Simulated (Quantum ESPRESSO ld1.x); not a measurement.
Lr100+, 3 electrons, occupied as [He] 2s1. Method: scalar-relativistic Kohn-Sham, LDA (Slater exchange, Perdew-Zunger correlation), spin-polarised, spherical densities, point nucleus; open shells are filled with parallel spins first; computed with ld1.x of Quantum ESPRESSO 7.5.

Normalised radial functions P(r) = r R(r), r in bohr:

r	3d down
0.001129	0.0004
0.001542	0.0008
0.002106	0.0018
0.002901	0.0041
0.003963	0.0092
0.005414	0.0204
0.007397	0.0450
0.01019	0.0996
0.01392	0.2103
0.01901	0.4265
0.02618	0.8288
0.03577	1.4575
0.04886	2.2853
0.06675	3.0591
0.09193	3.2888
0.1256	2.6038
0.1716	1.3645
0.2363	0.3906
0.3228	0.0526

3d down (empty): eigenvalue -15572.9 eV, 0 radial nodes, <r> = 0.100 bohr, 90 % of the charge inside 0.152 bohr.

The run behind this needed 0.71 s (wall time) on one thread (processor not recorded).
